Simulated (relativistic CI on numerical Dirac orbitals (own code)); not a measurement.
## Electric-dipole transitions in Pa⁵⁴⁺

These numbers are calculated, not measured: Dirac-Coulomb-Breit CI, orbitals from a KLI potential per configuration, model QED, unscaled Slater integrals (own radial code, finite nucleus).

Configuration list (outside the closed core [Ar] 3d10): 4s2.4p6.4d, 4s2.4p6.4f, 4s2.4p5.4d2, 4s2.4p5.4d.4f, 4s.4p6.4d2, 4s.4p6.4d.4f, 4s2.4p6.5s, 4s2.4p6.5p, 4s2.4p6.5d, 4p6.4d2.4f, 4s2.4p5.4d.5s, 4s2.4p6.5f, 4s.4p6.4f.5s, 4s2.4p5.4d.5p, 4s2.4p6.5g, 4s2.4p5.4d.5d, 4s.4p6.4d.5s, 4p6.4d3, 4p5.4d4, 4p5.4d3.4f, 4p6.4d.4f2, 4p6.4f3, 4p5.4d2.4f2, 4p5.4d.4f3, 4p6.4f2.5s, 4s.4p6.4f2, 4s.4p5.4f3, 4s.4p6.4f.5p, 4s.4p5.4f2.5p, 4p6.4f2.5p. Double excitations out of closed p, d and f shells are left out; levels of such configurations are missing from the list, as are those of other unlisted configurations, and high levels can miss mixing partners. These lack a partner that the ground configuration has and come out too high: 4s2.4p5.4d.5s, 4s2.4p5.4d.5p, 4s2.4p5.4d.5d, 4s2.4p6.5d, 4s2.4p6.5f.

| λ vac (nm) | Lower | Upper | A (s⁻¹) | log gf | S velocity/length |
| --- | --- | --- | --- | --- | --- |
| 0.81612 | 4s2.4p6.4d 2D_3/2 [1] | 4s2.4p5.4d.5d 2F°_5/2 [348] | 2.43e+13 | 0.16 | 0.97 |
| 0.81627 | 4s2.4p6.4d 2D_5/2 [2] | 4s2.4p5.4d.5d 2F°_7/2 [386] | 1.93e+13 | 0.19 | 0.97 |
| 0.87778 | 4s2.4p6.4d 2D_3/2 [1] | 4s2.4p6.5f 2F°_5/2 [295] | 2.77e+13 | 0.28 | 0.94 |
| 0.90943 | 4s2.4p6.4d 2D_5/2 [2] | 4s2.4p6.5f 2F°_7/2 [296] | 3.23e+13 | 0.51 | 0.94 |
| 1.0477 | 4s2.4p6.4f 2F°_7/2 [23] | 4s2.4p6.5g 2G_9/2 [340] | 2.98e+13 | 0.69 | 0.91 |
| 2.3114 | 4s2.4p6.4d 2D_3/2 [1] | 4s2.4p5.4d2 2D°_3/2 [39] | 1.24e+13 | 0.60 | 0.81 |
| 2.3309 | 4s2.4p6.4d 2D_5/2 [2] | 4s2.4p5.4d2 2P°_3/2 [75] | 7.94e+12 | 0.41 | 0.86 |
| 2.3414 | 4s2.4p6.4d 2D_5/2 [2] | 4s2.4p5.4d2 2F°_7/2 [74] | 7.81e+12 | 0.71 | 0.82 |
| 2.3501 | 4s2.4p6.4d 2D_5/2 [2] | 4s2.4p5.4d2 2D°_5/2 [73] | 8.53e+12 | 0.63 | 0.80 |
| 2.4597 | 4s2.4p6.4d 2D_3/2 [1] | 4s2.4p5.4d2 4G°_5/2 [34] | 2.30e+12 | 0.10 | 0.82 |
| 2.7280 | 4s2.4p5.4d2 2G°_7/2 [6] | 4s.4p6.4d2 4F_5/2 [125] | 3.97e+12 | 0.42 | 0.96 |
| 2.7282 | 4s2.4p5.4d2 2H°_11/2 [13] | 4s.4p6.4d2 2G_9/2 [130] | 3.42e+12 | 0.58 | 1.01 |
| 2.7440 | 4s2.4p5.4d2 4G°_9/2 [9] | 4s.4p6.4d2 4F_7/2 [127] | 3.49e+12 | 0.50 | 0.99 |
| 3.6332 | 4s2.4p6.4d 2D_3/2 [1] | 4s2.4p6.4f 2F°_5/2 [27] | 3.34e+12 | 0.60 | 0.84 |
| 3.7668 | 4s2.4p5.4d2 2G°_7/2 [6] | 4s2.4p5.4d.4f 2H_9/2 [48] | 1.44e+12 | 0.49 | 0.98 |
| 3.8087 | 4s2.4p5.4d2 2H°_11/2 [13] | 4s2.4p5.4d.4f 4H_13/2 [87] | 1.41e+12 | 0.63 | 0.94 |
| 3.9372 | 4s2.4p6.4d 2D_5/2 [2] | 4s2.4p5.4d2 2D°_5/2 [33] | 2.66e+12 | 0.57 | 0.71 |
| 3.9699 | 4s2.4p6.4d 2D_5/2 [2] | 4s2.4p5.4d2 2P°_3/2 [32] | 1.98e+12 | 0.27 | 0.80 |
| 4.0349 | 4s2.4p6.4d 2D_3/2 [1] | 4s2.4p5.4d2 2D°_3/2 [21] | 1.80e+12 | 0.24 | 0.70 |
| 4.0437 | 4s2.4p6.4d 2D_5/2 [2] | 4s2.4p6.4f 2F°_7/2 [31] | 1.72e+12 | 0.53 | 0.80 |

Terms are leading LS components. Brackets give the number of a level in order of energy, since labels repeat. The list gives strong lines, with weight on those to low levels, among the lowest 400 of 8280 levels, so that lines to higher ones, which can be the strongest, are missing. Levels whose partners in the same complex of configurations lie outside the list can be far off, and so can their lines. Rates are taken at the computed energies, electric ones in the length gauge. A velocity-to-length ratio far from 1 marks an uncertain rate.

At this charge energies of transitions that change n are usually good to better than 1 %, and those within a shell (Δn = 0) to a few per cent.

LS names give the leading component of a level, which can be under half, so a name can repeat, a term be missing and a line seem to break the LS rules.

The run behind this took 16 s on one thread of Arm Neoverse V1. The host was shared with other jobs, which can slow a run.
